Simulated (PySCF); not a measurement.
C₄H₅N₂O (doublet state).
Atom-mapped SMILES: `[CH3:1][N:2][C:3](=[O:4])[CH2:5][C:6]#[N:7]` (hydrogens: H8, H9, H10 on C1; H11, H12 on C5)

Geometry (GFN2-xTB, Å), atoms numbered from 1 in this order:
```
atom  x, y, z in Å
C1     1.9680    0.5198   -0.1025
N2     0.6009    0.2341   -0.1444
C3    -0.0918   -0.6966    0.4565
O4     0.4854   -1.6107    1.0472
C5    -1.6020   -0.6199    0.2945
C6    -2.0216    0.7308    0.0328
N7    -2.3509    1.8073   -0.1641
H8     2.5436   -0.1646   -0.7366
H9     2.0768    1.5237   -0.5270
H10    2.3681    0.5323    0.9172
H11   -1.8983   -1.2627   -0.5401
H12   -2.0772   -0.9941    1.2051
```

The hyperfine couplings belong to this conformer and change with its torsions.

Computed, not measured: UKS B3LYP, pcH-1 on C H N O, non-relativistic, mean-field spin-orbit, GIAO in PySCF 2.14.0. Geometry: GFN2-xTB, one conformer, isolated molecule. A GFN2-xTB geometry isn't a minimum of the functional, and hyperfine couplings can be far from their values at a DFT geometry. The SCF solution wasn't tested for stability.

Mulliken spin populations: C1 -0.023, N2 +0.697, C3 -0.067, O4 +0.299, C5 +0.002, C6 -0.013, N7 +0.026, H8 +0.049, H9 +0.035, H10 0.000, H11 -0.002, H12 -0.002.

(1) What dipolar couplings does the calculation give for H8, H9, H10, H11, H12?

(2) Estimate them with point dipoles: put each population ρk at its nucleus, leave out the nucleus itself and the atom bound to it, and sum T = Σ [ρk/(2S)]·C·(3 n nᵀ − 1)/r³ with C = μ0 gₑ μB g_N μN/(4π h) = 79.06 MHz Å³.

## Answers

(1) 
```csv
atom,position,distance from N2 (Å),T1 (MHz),T2,T3
H8,2 bonds from N2,2.07,-4.77,-2.47,7.25
H9,2 bonds from N2,2.00,-7.39,-5.25,12.64
H10,2 bonds from N2,2.08,-4.20,-3.92,8.12
H11,3 bonds from N2,2.94,-2.64,-1.25,3.89
H12,3 bonds from N2,3.24,-2.42,-0.96,3.37
```

(2) 
```json
{"atom": "H8", "T1 (MHz)": "-7.13", "T2": "-5.21", "T3": "12.33", "T3, computed": "7.25", "difference in T3 (%)": "+70"}
{"atom": "H9", "T1 (MHz)": "-7.78", "T2": "-6.05", "T3": "13.83", "T3, computed": "12.64", "difference in T3 (%)": "+9"}
{"atom": "H10", "T1 (MHz)": "-6.62", "T2": "-5.10", "T3": "11.72", "T3, computed": "8.12", "difference in T3 (%)": "+44"}
{"atom": "H11", "T1 (MHz)": "-2.75", "T2": "-1.55", "T3": "4.30", "T3, computed": "3.89", "difference in T3 (%)": "+11"}
{"atom": "H12", "T1 (MHz)": "-2.39", "T2": "-1.33", "T3": "3.72", "T3, computed": "3.37", "difference in T3 (%)": "+10"}
```

Time: 57 s (with the writing of density and orbital grids); peak memory 0.86 GiB. Hardware: one thread, Arm Neoverse V1 (aarch64), no GPU, on a shared host.
